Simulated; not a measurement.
Program: an electronic-structure code.

Input file:

```yaml
crystal:
  periodic: [false, false, false]
  atoms:
    - { symbol: B, position_ang: [0.176835, 0.770926, 0.113377] }
    - { symbol: "N", position_ang: [0.304971, 0.321898, 1.425351] }
    - { symbol: H, position_ang: [0.134575, -0.654129, 1.682261] }
    - { symbol: H, position_ang: [0.572295, 0.926703, 2.20081] }
    - { symbol: Cl, position_ang: [0.48993, 2.487545, -0.282176] }
    - { symbol: H, position_ang: [-0.142192, 0.026953, -0.775146] }
    - { symbol: S, position_ang: [-0.304838, -3.241851, 1.751689] }
    - { symbol: H, position_ang: [-1.125667, -3.162372, 0.671799] }
    - { symbol: H, position_ang: [0.771191, -3.550874, 0.981935] }
basis:
  gaussian: { orbitals: "6-31G*" }
hamiltonian:
  xc: pbe
neb:
  order_check: false
  images: 0
  f_tol: 0.03
  max_iterations: 8
  final_atoms:
    - { symbol: B, position_ang: [-0.09477278, -0.46231551, 0.23767556] }
    - { symbol: "N", position_ang: [0.53126205, -0.33811018, 1.76236799] }
    - { symbol: H, position_ang: [-0.06563083, -0.82452746, 2.4461431] }
    - { symbol: H, position_ang: [0.63840051, 0.64680254, 2.04950587] }
    - { symbol: Cl, position_ang: [1.13996593, 0.4792841, -0.78822593] }
    - { symbol: H, position_ang: [-1.1833812, 0.06246537, 0.28046189] }
    - { symbol: S, position_ang: [-0.12908054, -2.32158718, -0.18739517] }
    - { symbol: H, position_ang: [-1.42141471, -2.5355322, 0.17945839] }
    - { symbol: H, position_ang: [1.46175158, -0.78168048, 1.78990831] }
  initial_path:
    images:
      - { positions_ang: [[0.176835, 0.770926, 0.113377], [0.304971, 0.321898, 1.425351], [0.134575, -0.654129, 1.682261], [0.572295, 0.926703, 2.20081], [0.48993, 2.487545, -0.282176], [-0.142192, 0.026953, -0.775146], [-0.304838, -3.241851, 1.751689], [-1.125667, -3.162372, 0.671799], [0.771191, -3.550874, 0.981935]] }
      - { positions_ang: [[0.08922028, 0.60824034, 0.12326797], [0.27000284, 0.19682333, 1.56864003], [-0.04765651, -0.6360655, 1.91625755], [0.70760102, 0.70965105, 2.25270719], [0.67863737, 1.95646516, -0.46800412], [-0.4299357, 0.05813986, -0.64361857], [-0.11200186, -2.92097352, 1.41630464], [-0.96296699, -3.07506721, 0.459939], [0.68419954, -2.97241451, 1.14440631]] }
      - { positions_ang: [[0.00160556, 0.44555469, 0.13315893], [0.23503468, 0.07174867, 1.71192906], [-0.22988802, -0.618002, 2.15025411], [0.84290705, 0.4925991, 2.30460437], [0.86734474, 1.42538531, -0.65383224], [-0.71767939, 0.08932672, -0.51209113], [0.08083428, -2.60009605, 1.08092028], [-0.80026698, -2.98776243, 0.24807899], [0.59720809, -2.39395502, 1.30687763]] }
      - { positions_ang: [[-0.08600916, 0.28286903, 0.1430499], [0.20006651, -0.053326, 1.8552181], [-0.41211953, -0.5999385, 2.38425066], [0.97821307, 0.27554716, 2.35650156], [1.05605211, 0.89430547, -0.83966036], [-1.00542309, 0.12051358, -0.3805637], [0.27367042, -2.27921857, 0.74553591], [-0.63756697, -2.90045764, 0.03621899], [0.51021663, -1.81549553, 1.46934894]] }
      - { positions_ang: [[-0.17362388, 0.12018337, 0.15294087], [0.16509835, -0.17840066, 1.99850713], [-0.59435104, -0.581875, 2.61824722], [1.11351909, 0.05849521, 2.40839874], [1.24475949, 0.36322562, -1.02548848], [-1.29316678, 0.15170044, -0.24903627], [0.46650656, -1.9583411, 0.41015155], [-0.47486696, -2.81315285, -0.17564102], [0.42322518, -1.23703604, 1.63182026]] }
      - { positions_ang: [[-0.15391111, -0.02544135, 0.17412454], [0.25663928, -0.21832804, 1.93947234], [-0.46217098, -0.64253812, 2.57522119], [0.99473945, 0.20557204, 2.31867552], [1.2185611, 0.39224024, -0.96617284], [-1.26572039, 0.12939167, -0.11666173], [0.31760978, -2.04915262, 0.26076487], [-0.7115039, -2.74374769, -0.08686617], [0.68285678, -1.12319715, 1.67134227]] }
      - { positions_ang: [[-0.13419833, -0.17106607, 0.19530822], [0.3481802, -0.25825542, 1.88043756], [-0.32999093, -0.70320123, 2.53219516], [0.8759598, 0.35264887, 2.22895231], [1.19236271, 0.42125486, -0.90685721], [-1.23827399, 0.10708291, 0.01571281], [0.16871301, -2.13996414, 0.11137819], [-0.94814084, -2.67434252, 0.00190868], [0.94248838, -1.00935826, 1.71086428]] }
      - { positions_ang: [[-0.11448556, -0.31669079, 0.21649189], [0.43972113, -0.2981828, 1.82140277], [-0.19781088, -0.76386435, 2.48916913], [0.75718015, 0.4997257, 2.13922909], [1.16616432, 0.45026948, -0.84754157], [-1.2108276, 0.08477414, 0.14808735], [0.01981623, -2.23077566, -0.03800849], [-1.18477778, -2.60493736, 0.09068354], [1.20211998, -0.89551937, 1.7503863]] }
      - { positions_ang: [[-0.09477278, -0.46231551, 0.23767556], [0.53126205, -0.33811018, 1.76236799], [-0.06563083, -0.82452746, 2.4461431], [0.63840051, 0.64680254, 2.04950587], [1.13996593, 0.4792841, -0.78822593], [-1.1833812, 0.06246537, 0.28046189], [-0.12908054, -2.32158718, -0.18739517], [-1.42141471, -2.5355322, 0.17945839], [1.46175158, -0.78168048, 1.78990831]] }
```

Command:

```bash
$ dft run input.yaml --threads 1 --pin off --max-ram 2048MiB --backend cpu --events-out ev --progress --plain --runs-dir out
```

Q: Does this input run?

A: The input was rejected before any iteration.

```
Error: 2 input errors — fix all and re-run
  1. invalid value for `neb.images`: must be ≥ 1; got 0
  2. invalid value for `neb.initial_path`: its number of entries is 9 where neb.images is 0 — a listed band holds both endpoints and every movable image in path order, neb.images + 2 = 2 entries, and is never re-spaced: set neb.images to 7, or list 2 entries
```

Timing: the PBE/6-31G* path search behind this (9 atoms in its input) lasted 0.03 s of wall time on one thread of Arm Neoverse V1. The host was shared, and the program was a development build.
